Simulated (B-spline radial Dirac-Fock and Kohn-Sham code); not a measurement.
# Energy-loss ionisation edge M4 (3d3/2) of Lu

System: the Lu atom in the configuration 1s2 2s2 2p6 3s2 3p6 3d10 4s2 4p6 4d10 4f14 5s2 5p6 5d1 6s2. Calculated with a radial B-spline solver, using the first Born approximation with generalised oscillator strengths from a Dirac-Hartree-Slater potential (longitudinal and transverse terms; continuum final states only, so no white lines or fine structure). The edge is taken at 1639.0 eV (tabulated value).

Generalised oscillator strength df/dE of the whole subshell in 10⁻³ per eV, against momentum transfer:

```csv
q (1/a₀),10 eV above,30 eV above,80 eV above,150 eV above
0.0400,1.17,3.43,4.14,3.82
0.0695,1.17,3.43,4.14,3.82
0.121,1.17,3.43,4.13,3.81
0.210,1.17,3.43,4.13,3.81
0.365,1.16,3.42,4.13,3.81
0.634,1.16,3.40,4.10,3.79
1.10,1.15,3.35,4.04,3.74
1.91,1.11,3.18,3.85,3.59
3.33,1.02,2.75,3.35,3.17
5.78,0.799,1.82,2.23,2.20
10.0,0.392,0.653,0.780,0.807
17.5,0.0707,0.100,0.115,0.121
30.3,0.00848,0.0105,0.0117,0.0123
```

As q goes to zero the values tend to the optical oscillator strength. At 150 eV above the edge the largest value on this grid is at q = 0.0400 per a₀; a free electron at rest would take up the loss of 1789 eV at q = 11.5 per a₀, where the Bethe ridge forms once the loss is well above the edge energy.
